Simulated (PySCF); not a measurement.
Zn(Et)(NH2) (C₂H₇NZn), SMILES C[CH2][Zn][NH2]. Atoms are numbered in the order given.

```xyz
11

Zn    -0.1346     0.1823     0.4123
C      0.8651    -1.1516    -0.6099
C      0.7576    -1.0252    -2.1359
H      0.5211    -2.1503    -0.2856
H      1.9229    -1.0911    -0.2966
H      1.1288    -0.0516    -2.4974
H     -0.2838    -1.1190    -2.4864
H      1.3423    -1.8043    -2.6580
N     -1.1150     1.4907     1.2464
H     -0.6067     2.1778     1.8029
H     -1.9165     1.1957     1.8038
```
Charge 0, spin multiplicity 1.

The structure is a stationary point at B3LYP-D3(BJ)/def2-SVP. The structure was generated by enumeration; whether it is a known compound was not checked. The values are those of a single conformer.

All values below come from M06-2X/def2-TZVP (PySCF).

ESP charges are fitted to the potential on shells at 1.4 to 2.0 van der Waals radii. Atomic charges (e):

| atom | meta-Löwdin | IAO | ESP fit |
|---|---|---|---|
| Zn1 | 1.12 | 1.26 | 0.65 |
| C2 | -0.68 | -0.79 | -0.31 |
| C3 | -0.32 | -0.40 | 0.36 |
| H4 | 0.10 | 0.13 | 0.00 |
| H5 | 0.10 | 0.13 | 0.00 |
| H6 | 0.10 | 0.13 | -0.09 |
| H7 | 0.10 | 0.13 | -0.09 |
| H8 | 0.10 | 0.13 | -0.08 |
| N9 | -1.05 | -1.20 | -1.03 |
| H10 | 0.21 | 0.24 | 0.30 |
| H11 | 0.21 | 0.24 | 0.30 |
